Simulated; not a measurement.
**Molecular dynamics of CH9N3Si**

Input file:

```yaml
crystal:
  periodic: [false, false, false]
  atoms:
    - { symbol: Si, position_ang: [-0.1281, 0.5124, -0.3422] }
    - { symbol: H, position_ang: [1.0806, 0.2157, -1.7463] }
    - { symbol: "N", position_ang: [0.7104, -0.9018, -0.0881] }
    - { symbol: C, position_ang: [0.6317, -1.858, 0.9968] }
    - { symbol: H, position_ang: [1.3273, -0.5951, -1.2451] }
    - { symbol: "N", position_ang: [0.1325, 2.0007, 0.4666] }
    - { symbol: "N", position_ang: [-1.7679, 0.6159, -0.8076] }
    - { symbol: H, position_ang: [0.966, -1.4337, 1.9503] }
    - { symbol: H, position_ang: [-0.3816, -2.2477, 1.1361] }
    - { symbol: H, position_ang: [1.2861, -2.6963, 0.7519] }
    - { symbol: H, position_ang: [-0.3877, 2.8358, 0.2573] }
    - { symbol: H, position_ang: [1.0465, 2.2159, 0.8211] }
    - { symbol: H, position_ang: [-2.214, -0.1316, -1.3068] }
    - { symbol: H, position_ang: [-2.3019, 1.4677, -0.8439] }
magnetization:
  spin_polarized: true
basis:
  gaussian: { orbitals: STO-3G }
hamiltonian:
  xc: lda
md:
  timestep: 0.5
  n_steps: 150
  ensemble: nve
  temperature: 100.0
  initial_velocities: maxwell_boltzmann
  seed: 324261
```

Launched with:

```bash
$ dft run input.yaml --threads 1 --pin off --max-ram 2048MiB --backend cpu --events-out ev --progress --plain --runs-dir out
```

It starts from a rough guess of a transition structure, not a stationary point.

Output, in part (one step line in 2, the closing report, with atoms numbered from 0):

```
md step     0: t =     0.00 fs  T =   100.0 K  F+E_penalty+E_count = -13283.17118588 eV  E_kin = 0.155112 eV  conserved = -13283.01607388 eV  (25 SCF iters)
md step     2: t =     1.00 fs  T =   206.1 K  F+E_penalty+E_count = -13283.33781682 eV  E_kin = 0.319706 eV  conserved = -13283.01811125 eV  (27 SCF iters)
md step     4: t =     2.00 fs  T =   395.4 K  F+E_penalty+E_count = -13283.63373841 eV  E_kin = 0.613384 eV  conserved = -13283.02035484 eV  (27 SCF iters)
md step     6: t =     3.00 fs  T =   583.0 K  F+E_penalty+E_count = -13283.92591497 eV  E_kin = 0.904240 eV  conserved = -13283.02167473 eV  (27 SCF iters)
md step     8: t =     4.00 fs  T =   718.3 K  F+E_penalty+E_count = -13284.13937104 eV  E_kin = 1.114168 eV  conserved = -13283.02520339 eV  (26 SCF iters)
md step    10: t =     5.00 fs  T =   777.4 K  F+E_penalty+E_count = -13284.22317530 eV  E_kin = 1.205899 eV  conserved = -13283.01727591 eV  (26 SCF iters)
md step    12: t =     6.00 fs  T =  1109.8 K  F+E_penalty+E_count = -13284.73494453 eV  E_kin = 1.721509 eV  conserved = -13283.01343579 eV  (25 SCF iters)
md step    14: t =     7.00 fs  T =  1740.3 K  F+E_penalty+E_count = -13285.73779440 eV  E_kin = 2.699475 eV  conserved = -13283.03831933 eV  (26 SCF iters)
md step    16: t =     8.00 fs  T =  1938.9 K  F+E_penalty+E_count = -13286.04288815 eV  E_kin = 3.007540 eV  conserved = -13283.03534785 eV  (26 SCF iters)
md step    18: t =     9.00 fs  T =  1695.5 K  F+E_penalty+E_count = -13285.65548488 eV  E_kin = 2.629979 eV  conserved = -13283.02550552 eV  (25 SCF iters)
md step    20: t =    10.00 fs  T =  1373.9 K  F+E_penalty+E_count = -13285.14942909 eV  E_kin = 2.131060 eV  conserved = -13283.01836869 eV  (26 SCF iters)
md step    22: t =    11.00 fs  T =  1245.3 K  F+E_penalty+E_count = -13284.94845963 eV  E_kin = 1.931656 eV  conserved = -13283.01680319 eV  (26 SCF iters)
md step    24: t =    12.00 fs  T =  1358.4 K  F+E_penalty+E_count = -13285.12906764 eV  E_kin = 2.106983 eV  conserved = -13283.02208446 eV  (25 SCF iters)
md step    26: t =    13.00 fs  T =  1518.6 K  F+E_penalty+E_count = -13285.38544765 eV  E_kin = 2.355541 eV  conserved = -13283.02990708 eV  (25 SCF iters)
md step    28: t =    14.00 fs  T =  1422.8 K  F+E_penalty+E_count = -13285.24404733 eV  E_kin = 2.206923 eV  conserved = -13283.03712413 eV  (25 SCF iters)
md step    30: t =    15.00 fs  T =   966.5 K  F+E_penalty+E_count = -13284.51471721 eV  E_kin = 1.499080 eV  conserved = -13283.01563706 eV  (25 SCF iters)
md step    32: t =    16.00 fs  T =   861.7 K  F+E_penalty+E_count = -13284.35303860 eV  E_kin = 1.336559 eV  conserved = -13283.01647953 eV  (25 SCF iters)
md step    34: t =    17.00 fs  T =  1110.4 K  F+E_penalty+E_count = -13284.75519129 eV  E_kin = 1.722429 eV  conserved = -13283.03276242 eV  (25 SCF iters)
md step    36: t =    18.00 fs  T =  1145.3 K  F+E_penalty+E_count = -13284.79948238 eV  E_kin = 1.776542 eV  conserved = -13283.02294010 eV  (26 SCF iters)
md step    38: t =    19.00 fs  T =  1149.0 K  F+E_penalty+E_count = -13284.80159897 eV  E_kin = 1.782247 eV  conserved = -13283.01935161 eV  (26 SCF iters)
md step    40: t =    20.00 fs  T =  1261.9 K  F+E_penalty+E_count = -13284.97737653 eV  E_kin = 1.957383 eV  conserved = -13283.01999364 eV  (26 SCF iters)
md step    42: t =    21.00 fs  T =  1471.1 K  F+E_penalty+E_count = -13285.30252098 eV  E_kin = 2.281870 eV  conserved = -13283.02065063 eV  (26 SCF iters)
md step    44: t =    22.00 fs  T =  1736.3 K  F+E_penalty+E_count = -13285.71828368 eV  E_kin = 2.693237 eV  conserved = -13283.02504690 eV  (25 SCF iters)
md step    46: t =    23.00 fs  T =  1891.7 K  F+E_penalty+E_count = -13285.96738335 eV  E_kin = 2.934186 eV  conserved = -13283.03319742 eV  (26 SCF iters)
md step    48: t =    24.00 fs  T =  1699.3 K  F+E_penalty+E_count = -13285.66549612 eV  E_kin = 2.635847 eV  conserved = -13283.02964918 eV  (25 SCF iters)
md step    50: t =    25.00 fs  T =  1367.2 K  F+E_penalty+E_count = -13285.13237978 eV  E_kin = 2.120673 eV  conserved = -13283.01170640 eV  (25 SCF iters)
md step    52: t =    26.00 fs  T =  1406.3 K  F+E_penalty+E_count = -13285.20513379 eV  E_kin = 2.181355 eV  conserved = -13283.02377878 eV  (26 SCF iters)
md step    54: t =    27.00 fs  T =  1513.4 K  F+E_penalty+E_count = -13285.37715349 eV  E_kin = 2.347454 eV  conserved = -13283.02969917 eV  (26 SCF iters)
md step    56: t =    28.00 fs  T =  1400.1 K  F+E_penalty+E_count = -13285.19636417 eV  E_kin = 2.171647 eV  conserved = -13283.02471707 eV  (26 SCF iters)
md step    58: t =    29.00 fs  T =  1176.5 K  F+E_penalty+E_count = -13284.84614724 eV  E_kin = 1.824966 eV  conserved = -13283.02118145 eV  (27 SCF iters)
md step    60: t =    30.00 fs  T =   977.0 K  F+E_penalty+E_count = -13284.53348494 eV  E_kin = 1.515413 eV  conserved = -13283.01807179 eV  (28 SCF iters)
md step    62: t =    31.00 fs  T =   918.6 K  F+E_penalty+E_count = -13284.44149113 eV  E_kin = 1.424907 eV  conserved = -13283.01658454 eV  (28 SCF iters)
md step    64: t =    32.00 fs  T =  1049.1 K  F+E_penalty+E_count = -13284.64702740 eV  E_kin = 1.627206 eV  conserved = -13283.01982095 eV  (28 SCF iters)
md step    66: t =    33.00 fs  T =  1245.2 K  F+E_penalty+E_count = -13284.95758908 eV  E_kin = 1.931434 eV  conserved = -13283.02615511 eV  (28 SCF iters)
md step    68: t =    34.00 fs  T =  1306.6 K  F+E_penalty+E_count = -13285.05110841 eV  E_kin = 2.026706 eV  conserved = -13283.02440196 eV  (27 SCF iters)
md step    70: t =    35.00 fs  T =  1286.8 K  F+E_penalty+E_count = -13285.01600236 eV  E_kin = 1.996049 eV  conserved = -13283.01995366 eV  (27 SCF iters)
md step    72: t =    36.00 fs  T =  1306.4 K  F+E_penalty+E_count = -13285.05217045 eV  E_kin = 2.026307 eV  conserved = -13283.02586324 eV  (27 SCF iters)
md step    74: t =    37.00 fs  T =  1215.1 K  F+E_penalty+E_count = -13284.91253501 eV  E_kin = 1.884804 eV  conserved = -13283.02773130 eV  (29 SCF iters)
md step    76: t =    38.00 fs  T =   965.2 K  F+E_penalty+E_count = -13284.51898822 eV  E_kin = 1.497112 eV  conserved = -13283.02187625 eV  (29 SCF iters)
md step    78: t =    39.00 fs  T =   803.4 K  F+E_penalty+E_count = -13284.25854787 eV  E_kin = 1.246109 eV  conserved = -13283.01243862 eV  (28 SCF iters)
md step    80: t =    40.00 fs  T =  1043.3 K  F+E_penalty+E_count = -13284.63481039 eV  E_kin = 1.618346 eV  conserved = -13283.01646478 eV  (26 SCF iters)
md step    82: t =    41.00 fs  T =  1553.2 K  F+E_penalty+E_count = -13285.43656481 eV  E_kin = 2.409207 eV  conserved = -13283.02735773 eV  (27 SCF iters)
md step    84: t =    42.00 fs  T =  1930.4 K  F+E_penalty+E_count = -13286.02655953 eV  E_kin = 2.994305 eV  conserved = -13283.03225458 eV  (27 SCF iters)
md step    86: t =    43.00 fs  T =  1968.9 K  F+E_penalty+E_count = -13286.08198035 eV  E_kin = 3.054057 eV  conserved = -13283.02792286 eV  (26 SCF iters)
md step    88: t =    44.00 fs  T =  1802.0 K  F+E_penalty+E_count = -13285.81679714 eV  E_kin = 2.795135 eV  conserved = -13283.02166169 eV  (26 SCF iters)
md step    90: t =    45.00 fs  T =  1618.0 K  F+E_penalty+E_count = -13285.53405184 eV  E_kin = 2.509755 eV  conserved = -13283.02429639 eV  (26 SCF iters)
md step    92: t =    46.00 fs  T =  1377.6 K  F+E_penalty+E_count = -13285.15918804 eV  E_kin = 2.136765 eV  conserved = -13283.02242302 eV  (25 SCF iters)
md step    94: t =    47.00 fs  T =  1138.4 K  F+E_penalty+E_count = -13284.78366014 eV  E_kin = 1.765848 eV  conserved = -13283.01781256 eV  (26 SCF iters)
md step    96: t =    48.00 fs  T =  1059.1 K  F+E_penalty+E_count = -13284.65889771 eV  E_kin = 1.642742 eV  conserved = -13283.01615582 eV  (26 SCF iters)
md step    98: t =    49.00 fs  T =  1205.5 K  F+E_penalty+E_count = -13284.88785481 eV  E_kin = 1.869812 eV  conserved = -13283.01804274 eV  (26 SCF iters)
md step   100: t =    50.00 fs  T =  1503.6 K  F+E_penalty+E_count = -13285.35584763 eV  E_kin = 2.332321 eV  conserved = -13283.02352644 eV  (26 SCF iters)
md step   102: t =    51.00 fs  T =  1744.1 K  F+E_penalty+E_count = -13285.73683573 eV  E_kin = 2.705277 eV  conserved = -13283.03155874 eV  (25 SCF iters)
md step   104: t =    52.00 fs  T =  1689.3 K  F+E_penalty+E_count = -13285.64951332 eV  E_kin = 2.620365 eV  conserved = -13283.02914865 eV  (25 SCF iters)
md step   106: t =    53.00 fs  T =  1491.8 K  F+E_penalty+E_count = -13285.33015669 eV  E_kin = 2.313908 eV  conserved = -13283.01624827 eV  (25 SCF iters)
md step   108: t =    54.00 fs  T =  1564.4 K  F+E_penalty+E_count = -13285.44789014 eV  E_kin = 2.426638 eV  conserved = -13283.02125178 eV  (25 SCF iters)
md step   110: t =    55.00 fs  T =  1776.8 K  F+E_penalty+E_count = -13285.78751134 eV  E_kin = 2.756079 eV  conserved = -13283.03143250 eV  (25 SCF iters)
md step   112: t =    56.00 fs  T =  1775.8 K  F+E_penalty+E_count = -13285.78310629 eV  E_kin = 2.754467 eV  conserved = -13283.02863882 eV  (25 SCF iters)
md step   114: t =    57.00 fs  T =  1593.0 K  F+E_penalty+E_count = -13285.49282712 eV  E_kin = 2.470894 eV  conserved = -13283.02193345 eV  (26 SCF iters)
md step   116: t =    58.00 fs  T =  1438.3 K  F+E_penalty+E_count = -13285.25057978 eV  E_kin = 2.230926 eV  conserved = -13283.01965370 eV  (26 SCF iters)
md step   118: t =    59.00 fs  T =  1390.5 K  F+E_penalty+E_count = -13285.17884953 eV  E_kin = 2.156901 eV  conserved = -13283.02194897 eV  (25 SCF iters)
md step   120: t =    60.00 fs  T =  1355.5 K  F+E_penalty+E_count = -13285.13011592 eV  E_kin = 2.102540 eV  conserved = -13283.02757569 eV  (26 SCF iters)
md step   122: t =    61.00 fs  T =  1178.3 K  F+E_penalty+E_count = -13284.85086526 eV  E_kin = 1.827695 eV  conserved = -13283.02317015 eV  (26 SCF iters)
md step   124: t =    62.00 fs  T =  1090.8 K  F+E_penalty+E_count = -13284.70270191 eV  E_kin = 1.692036 eV  conserved = -13283.01066622 eV  (26 SCF iters)
md step   126: t =    63.00 fs  T =  1424.9 K  F+E_penalty+E_count = -13285.23650546 eV  E_kin = 2.210134 eV  conserved = -13283.02637164 eV  (25 SCF iters)
md step   128: t =    64.00 fs  T =  1721.2 K  F+E_penalty+E_count = -13285.70213338 eV  E_kin = 2.669790 eV  conserved = -13283.03234298 eV  (26 SCF iters)
md step   130: t =    65.00 fs  T =  1680.4 K  F+E_penalty+E_count = -13285.63584506 eV  E_kin = 2.606518 eV  conserved = -13283.02932714 eV  (25 SCF iters)
md step   132: t =    66.00 fs  T =  1396.9 K  F+E_penalty+E_count = -13285.19136529 eV  E_kin = 2.166700 eV  conserved = -13283.02466522 eV  (26 SCF iters)
md step   134: t =    67.00 fs  T =  1107.5 K  F+E_penalty+E_count = -13284.73308823 eV  E_kin = 1.717940 eV  conserved = -13283.01514858 eV  (26 SCF iters)
md step   136: t =    68.00 fs  T =  1141.7 K  F+E_penalty+E_count = -13284.78769784 eV  E_kin = 1.770889 eV  conserved = -13283.01680928 eV  (26 SCF iters)
md step   138: t =    69.00 fs  T =  1421.4 K  F+E_penalty+E_count = -13285.23621180 eV  E_kin = 2.204724 eV  conserved = -13283.03148784 eV  (25 SCF iters)
md step   140: t =    70.00 fs  T =  1446.1 K  F+E_penalty+E_count = -13285.27825107 eV  E_kin = 2.243068 eV  conserved = -13283.03518338 eV  (26 SCF iters)
md step   142: t =    71.00 fs  T =  1109.0 K  F+E_penalty+E_count = -13284.73905312 eV  E_kin = 1.720220 eV  conserved = -13283.01883293 eV  (26 SCF iters)
md step   144: t =    72.00 fs  T =   888.4 K  F+E_penalty+E_count = -13284.39808697 eV  E_kin = 1.377984 eV  conserved = -13283.02010260 eV  (26 SCF iters)
md step   146: t =    73.00 fs  T =   792.8 K  F+E_penalty+E_count = -13284.25559279 eV  E_kin = 1.229740 eV  conserved = -13283.02585315 eV  (26 SCF iters)
md step   148: t =    74.00 fs  T =   622.2 K  F+E_penalty+E_count = -13283.98489850 eV  E_kin = 0.965031 eV  conserved = -13283.01986715 eV  (26 SCF iters)
md step   150: t =    75.00 fs  T =   531.9 K  F+E_penalty+E_count = -13283.84148286 eV  E_kin = 0.825039 eV  conserved = -13283.01644357 eV  (27 SCF iters)
Total energy: -13283.84150858 eV, -488.1721713291 hartree
Atom 0 at     0.025480     0.601725    -0.585925 Å, force     1.470160    -0.633851    -2.346180 eV/Å
Atom 1 at     0.975230     1.142226    -1.974234 Å, force    -2.512866    -0.702638     2.856643 eV/Å
Atom 2 at     0.857716    -1.066989    -0.307115 Å, force     0.885475     4.876651    -5.255238 eV/Å
Atom 3 at     0.193148    -1.259777     0.911883 Å, force     1.584532    -5.404157     2.789278 eV/Å
Atom 4 at     1.685968    -1.444688    -1.016175 Å, force    -2.831591     0.698853     3.708163 eV/Å
Atom 5 at     0.084561     1.876676     0.798585 Å, force     0.739902    -1.271499    -1.016179 eV/Å
Atom 6 at    -1.730682     0.234976    -0.532263 Å, force     3.805057     0.591296    -0.716279 eV/Å
Atom 7 at     0.313525    -0.457580     1.664844 Å, force    -0.211991     0.392365     0.212028 eV/Å
Atom 8 at    -0.848912    -1.476314     0.688447 Å, force    -1.198256     0.346261     0.662984 eV/Å
Atom 9 at     0.533849    -2.190527     1.465076 Å, force    -0.080716     0.574012    -0.274852 eV/Å
Atom 10 at     0.261686     1.298352     1.704868 Å, force    -0.307176     0.257641    -0.732293 eV/Å
Atom 11 at     1.073508     2.254112     0.645345 Å, force     0.023987     0.328812     0.185713 eV/Å
Atom 12 at    -2.086087    -0.675330    -0.777976 Å, force    -0.520115    -1.181350    -0.584985 eV/Å
Atom 13 at    -2.438985     0.875555    -0.218896 Å, force    -0.846401     1.127605     0.511196 eV/Å
Dipole moment:     0.163290    -0.219109    -0.014368 e Å
```

The run went to its last step. The conserved energy stayed within 1.7 meV per atom of its start (net change -0.026 meV per atom), so the integration is sound. The system heated up, since it started high on the potential surface and ran downhill. A run of 0.075 ps of so small a system gives no equilibrium averages. The orbitals stay closed-shell, which can raise the energy where a bond breaks towards radicals; this wasn't checked here. Limits of this set-up: minimal basis.

The step under study would form H2–H5 and break Si1–H2, N3–H5. These pairs go: H2–H5 0.98 → 2.85 Å, Si1–H2 1.88 → 1.77 Å, N3–H5 1.35 → 1.15 Å. In the last frame they stand as before the step (other bonds may differ from the relaxed reactants and products). These pairs come and go: their bonding changes 6 times, last at 48 of 75 fs, so the outcome isn't settled. It ends as one piece, CH9N3Si. Pairs count as bonded within 1.25 times the sum of covalent radii (0.12 Å more for H–H).

Last frame:

```xyz
14
Properties=species:S:1:pos:R:3
Si 0.025 0.602 -0.586
H 0.975 1.142 -1.974
N 0.858 -1.067 -0.307
C 0.193 -1.260 0.912
H 1.686 -1.445 -1.016
N 0.085 1.877 0.799
N -1.731 0.235 -0.532
H 0.314 -0.458 1.665
H -0.849 -1.476 0.688
H 0.534 -2.191 1.465
H 0.262 1.298 1.705
H 1.073 2.254 0.645
H -2.086 -0.675 -0.778
H -2.439 0.876 -0.219
```

Time of the run: 9.6 min on 1 thread of Intel(R) Xeon(R) Platinum 8175M CPU @ 2.50GHz (Skylake/Cascade Lake) (shared host), peak memory 0.13 GiB.
